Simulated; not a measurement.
**Molecular dynamics of CH$_{4}$AlFS**

The input (input.yaml):

```yaml
crystal:
  periodic: [false, false, false]
  atoms:
    - { symbol: F, position_ang: [-1.799889, 1.328531, -0.025755] }
    - { symbol: Al, position_ang: [-0.245827, 1.050447, -0.403832] }
    - { symbol: C, position_ang: [0.666004, -0.243176, 0.614116] }
    - { symbol: S, position_ang: [-0.007197, -1.327217, -0.75642] }
    - { symbol: H, position_ang: [0.443671, 1.80342, -1.47222] }
    - { symbol: H, position_ang: [0.320904, -0.619199, 1.574507] }
    - { symbol: H, position_ang: [1.751448, -0.307765, 0.574791] }
    - { symbol: H, position_ang: [-1.129104, -1.68504, -0.105187] }
magnetization:
  spin_polarized: true
basis:
  gaussian: { orbitals: STO-3G }
hamiltonian:
  xc: { name: BHLYP }
md:
  timestep: 0.5
  n_steps: 100
  ensemble: nvt_langevin
  temperature: 500.0
  initial_velocities: maxwell_boltzmann
  seed: 275278
  friction: 0.005
```

Command:

```bash
$ dft run input.yaml --threads 1 --pin off --max-ram 2048MiB --backend cpu --events-out ev --progress --plain --runs-dir out
```

It starts from a relaxed structure.

Output, in part (one step line in 4, the closing report, with atoms numbered from 0):

```
md step     0: t =     0.00 fs  T =   437.5 K  F+E_penalty+E_count = -20999.62713789 eV  E_kin = 0.452410 eV  (22 SCF iters)
md step     4: t =     2.00 fs  T =   398.1 K  F+E_penalty+E_count = -20999.54827869 eV  E_kin = 0.411706 eV  (22 SCF iters)
md step     8: t =     4.00 fs  T =   301.8 K  F+E_penalty+E_count = -20999.44422046 eV  E_kin = 0.312065 eV  (22 SCF iters)
md step    12: t =     6.00 fs  T =   257.1 K  F+E_penalty+E_count = -20999.41895464 eV  E_kin = 0.265821 eV  (23 SCF iters)
md step    16: t =     8.00 fs  T =   250.5 K  F+E_penalty+E_count = -20999.41320157 eV  E_kin = 0.259010 eV  (22 SCF iters)
md step    20: t =    10.00 fs  T =   188.1 K  F+E_penalty+E_count = -20999.37556486 eV  E_kin = 0.194513 eV  (22 SCF iters)
md step    24: t =    12.00 fs  T =   181.9 K  F+E_penalty+E_count = -20999.36503752 eV  E_kin = 0.188130 eV  (22 SCF iters)
md step    28: t =    14.00 fs  T =   210.2 K  F+E_penalty+E_count = -20999.39090068 eV  E_kin = 0.217334 eV  (22 SCF iters)
md step    32: t =    16.00 fs  T =   219.7 K  F+E_penalty+E_count = -20999.40056481 eV  E_kin = 0.227146 eV  (21 SCF iters)
md step    36: t =    18.00 fs  T =   311.6 K  F+E_penalty+E_count = -20999.46297140 eV  E_kin = 0.322258 eV  (21 SCF iters)
md step    40: t =    20.00 fs  T =   379.6 K  F+E_penalty+E_count = -20999.50585269 eV  E_kin = 0.392520 eV  (22 SCF iters)
md step    44: t =    22.00 fs  T =   334.0 K  F+E_penalty+E_count = -20999.42833427 eV  E_kin = 0.345404 eV  (22 SCF iters)
md step    48: t =    24.00 fs  T =   297.7 K  F+E_penalty+E_count = -20999.37415265 eV  E_kin = 0.307869 eV  (22 SCF iters)
md step    52: t =    26.00 fs  T =   319.0 K  F+E_penalty+E_count = -20999.40858993 eV  E_kin = 0.329827 eV  (21 SCF iters)
md step    56: t =    28.00 fs  T =   273.7 K  F+E_penalty+E_count = -20999.37829140 eV  E_kin = 0.282992 eV  (21 SCF iters)
md step    60: t =    30.00 fs  T =   227.5 K  F+E_penalty+E_count = -20999.32281379 eV  E_kin = 0.235254 eV  (22 SCF iters)
md step    64: t =    32.00 fs  T =   182.0 K  F+E_penalty+E_count = -20999.30730388 eV  E_kin = 0.188235 eV  (21 SCF iters)
md step    68: t =    34.00 fs  T =   189.0 K  F+E_penalty+E_count = -20999.30085611 eV  E_kin = 0.195460 eV  (22 SCF iters)
md step    72: t =    36.00 fs  T =   213.2 K  F+E_penalty+E_count = -20999.33865415 eV  E_kin = 0.220503 eV  (21 SCF iters)
md step    76: t =    38.00 fs  T =   283.2 K  F+E_penalty+E_count = -20999.42990470 eV  E_kin = 0.292871 eV  (22 SCF iters)
md step    80: t =    40.00 fs  T =   293.5 K  F+E_penalty+E_count = -20999.46815623 eV  E_kin = 0.303551 eV  (21 SCF iters)
md step    84: t =    42.00 fs  T =   263.8 K  F+E_penalty+E_count = -20999.44211068 eV  E_kin = 0.272805 eV  (22 SCF iters)
md step    88: t =    44.00 fs  T =   256.9 K  F+E_penalty+E_count = -20999.43272031 eV  E_kin = 0.265638 eV  (24 SCF iters)
md step    92: t =    46.00 fs  T =   308.5 K  F+E_penalty+E_count = -20999.47330261 eV  E_kin = 0.319032 eV  (22 SCF iters)
md step    96: t =    48.00 fs  T =   305.8 K  F+E_penalty+E_count = -20999.44772446 eV  E_kin = 0.316217 eV  (22 SCF iters)
md step   100: t =    50.00 fs  T =   313.7 K  F+E_penalty+E_count = -20999.42662580 eV  E_kin = 0.324441 eV  (23 SCF iters)
Total energy: -20999.42673569 eV, -771.7146986140 hartree
Atom 0 at    -1.908761     1.200056     0.060771 Å, force    -0.254210    -0.161075     0.262756 eV/Å
Atom 1 at    -0.384776     0.969892    -0.427048 Å, force    -0.587290     0.335410     0.157061 eV/Å
Atom 2 at     0.795176    -0.050684     0.569868 Å, force     0.030127    -1.162733    -0.854413 eV/Å
Atom 3 at     0.051880    -1.347661    -0.640616 Å, force     0.938010     0.933905     0.152142 eV/Å
Atom 4 at     0.070409     1.708878    -1.565618 Å, force     0.502931     0.555812    -1.005531 eV/Å
Atom 5 at     0.610958    -0.404818     1.580923 Å, force     0.405454    -0.038948     0.049461 eV/Å
Atom 6 at     1.842308    -0.054646     0.279513 Å, force     0.212857     0.266530     0.623988 eV/Å
Atom 7 at    -0.923790    -1.553551     0.205877 Å, force    -1.247878    -0.728902     0.614536 eV/Å
Dipole moment:     0.092104    -0.218475     0.126661 e Å
```

All steps were run. The mean temperature of the second half is 47 % below the set value. A run of 0.05 ps of so small a system gives no equilibrium averages. Limits of this set-up: minimal basis.

The same pairs are bonded in the first frame and the last. Pairs count as bonded within 1.25 times the sum of covalent radii (0.12 Å more for H–H).

Last frame:

```xyz
8
Properties=species:S:1:pos:R:3
F -1.909 1.200 0.061
Al -0.385 0.970 -0.427
C 0.795 -0.051 0.570
S 0.052 -1.348 -0.641
H 0.070 1.709 -1.566
H 0.611 -0.405 1.581
H 1.842 -0.055 0.280
H -0.924 -1.554 0.206
```

The run took 4.3 min on 1 thread of Intel(R) Xeon(R) Processor @ 2.70GHz, on a shared host, peak memory 0.13 GiB.
